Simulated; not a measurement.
Ionisation ladder of thulium, from Tm to Tm21+. Each ion is in the ground configuration listed by NIST, and IE = E(next ion) - E(this ion). All-electron calculation, non-relativistic Kohn-Sham, PBE, spin-polarised, spherical densities, point nucleus; open shells are filled with parallel spins first (spin-orbit coupling, left out, can overturn this in heavy ions); relativity is left out, which matters for an element this heavy. Program: a radial shooting solver on a logarithmic mesh with Libxc functionals.

species           configuration  E (hartree)  IE, Delta-SCF (eV)  -e(HOMO) (eV)     HOMO  <r> HOMO (bohr)  IE, NIST (eV)       kind  error (eV)
Tm                [Xe] 4f13 6s2  -12943.9171               5.771          3.568  6s down             4.29          6.184       exp.      -0.413
Tm+               [Xe] 4f13 6s1  -12943.7050              11.363          8.800    6s up             3.84          12.07  semi-emp.      -0.702
Tm2+                  [Xe] 4f13  -12943.2875              30.094         20.899  4f down            0.764          23.66  semi-emp.      +6.434
Tm3+                  [Xe] 4f12  -12942.1815              50.212         39.744  4f down            0.723          42.41  semi-emp.      +7.802
Tm4+                  [Xe] 4f11  -12940.3363              77.532         61.054  4f down            0.692              -                      -
Tm5+     [Kr] 4d10 4f11 5s2 5p5  -12937.4870              92.454         78.090  4f down            0.683             98     theory      -5.546
Tm6+     [Kr] 4d10 4f11 5s2 5p4  -12934.0894              107.65         95.806  4f down            0.674            116     theory        -8.4
Tm7+     [Kr] 4d10 4f11 5s2 5p3  -12930.1334              128.43         114.14  4f down            0.665            133     theory        -4.6
Tm8+     [Kr] 4d10 4f11 5s2 5p2  -12925.4139              145.02         133.65  4f down            0.660            160     theory       -15.0
Tm9+     [Kr] 4d10 4f11 5s2 5p1  -12920.0845              161.82         153.39    5p up             1.26            180     theory       -18.2
Tm10+        [Kr] 4d10 4f11 5s2  -12914.1377              188.86         174.47  4f down            0.649            205     theory       -16.1
Tm11+        [Kr] 4d10 4f10 5s2  -12907.1974              218.65         203.50  4f down            0.630            239     theory       -20.4
Tm12+         [Kr] 4d10 4f9 5s2  -12899.1623              246.58         234.04  4f down            0.612            274     theory       -27.4
Tm13+         [Kr] 4d10 4f9 5s1  -12890.1004              270.31         257.18  4f down            0.605            295     theory       -24.7
Tm14+             [Kr] 4d10 4f9  -12880.1668              298.00         281.41  4f down            0.601            317     theory       -19.0
Tm15+             [Kr] 4d10 4f8  -12869.2156              332.04         314.81  4f down            0.586            352     theory       -20.0
Tm16+             [Kr] 4d10 4f7  -12857.0132              376.54         358.28    4f up            0.567            387     theory       -10.5
Tm17+             [Kr] 4d10 4f6  -12843.1755              413.91         395.02    4f up            0.555            424     theory       -10.1
Tm18+             [Kr] 4d10 4f5  -12827.9648              452.47         432.99    4f up            0.543            460     theory        -7.5
Tm19+             [Kr] 4d10 4f4  -12811.3367              492.20         472.15    4f up            0.532            496     theory        -3.8
Tm20+             [Kr] 4d10 4f3  -12793.2486              533.06         512.45    4f up            0.522            530     theory        +3.1
Tm21+             [Kr] 4d10 4f2  -12773.6591              575.00         553.85    4f up            0.512            570     theory        +5.0

Reference values: NIST Atomic Spectra Database (exp. = measured, semi-emp. = semi-empirical, theory = theoretical value adopted there). Errors are taken from the NIST values before rounding. The ionisation energy per charge of the ion left behind rises most, in proportion, at Tm2+ ([Xe] 4f13), from 5.681 to 10.031 eV. Against the entries that are not theoretical the mean signed error is +8.3 % and the largest +27.2 %. Relativity is left out here, which matters for elements this heavy. Open shells are spherical and high-spin; term and fine-structure splittings are not resolved. No tabulated value is given for the 4+ ions of Nd, Pm and Eu to Yb, where it belongs to another shell than the one emptied here.

Run times: 23 timed runs behind this needed 0.17 to 0.27 s of wall time each (median 0.21 s), on one thread (processor not recorded).
